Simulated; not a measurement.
`ClC[BH][GeH3]`. Charge 0, multiplicity 1.

Z-matrix (Å, degrees):
```
C
B 1 1.558
Cl 1 1.827 2 78.8
H 1 1.086 2 120.6 3 103.9
H 1 1.086 2 121.2 3 -103.4
Ge 2 2.059 1 121.1 3 94.0
H 2 1.194 1 117.5 3 -91.0
H 6 1.544 2 110.0 1 104.8
H 6 1.539 2 113.0 1 -135.8
H 6 1.544 2 111.9 1 -14.0
```

Question: List the harmonic frequencies (cm⁻¹, unscaled) at PBE0-D4/def2-TZVP. (Estimate.)

Answer: The calculation gave: 93, 110, 200, 259, 452, 492, 572, 636, 792, 813, 852, 887, 895, 1000, 1043, 1109, 1183, 1463, 2121, 2122, 2142, 2634, 3129, 3210.

Question: Is this a minimum?

Answer: Yes, all 24 modes are real.

Question: Give the ideal-gas thermochemistry at 298.15 K and 1 bar (rigid rotor, harmonic oscillator; point group C1, symmetry number 1).

Answer: Zero-point energy 168.7 kJ/mol; H(298) − E = 188.5 kJ/mol; entropy 343.7 J/(mol·K), of which translation 170.2, rotation 114.2, vibration 59.4; G(298) − E = 86.0 kJ/mol. Modes under 100 cm⁻¹ are hindered rotations or soft bends, so the harmonic entropy is rough.

Question: And at 400, 500, 600, 800 and 1000 K?

Answer: 
| T (K) | H − E (kJ/mol) | S (J/mol/K) | G − E (kJ/mol) |
| --- | --- | --- | --- |
| 400 | 200.0 | 376.7 | 49.3 |
| 500 | 213.1 | 406.0 | 10.1 |
| 600 | 227.7 | 432.6 | -31.8 |
| 800 | 260.4 | 479.4 | -123.1 |
| 1000 | 296.3 | 519.4 | -223.1 |

Question: Rotational constants (cm⁻¹)?

Answer: 0.3028, 0.04855, 0.04503.

Wall times of runs on this molecule (10 atoms): PBE0-D4/def2-TZVP relaxation, 11 s; PBE0-D4/def2-TZVP vibrational analysis, 73 s. They ran on 4 threads of Intel Xeon 6975P-C. The hosts were shared, so the times are rough. The program was a development build.
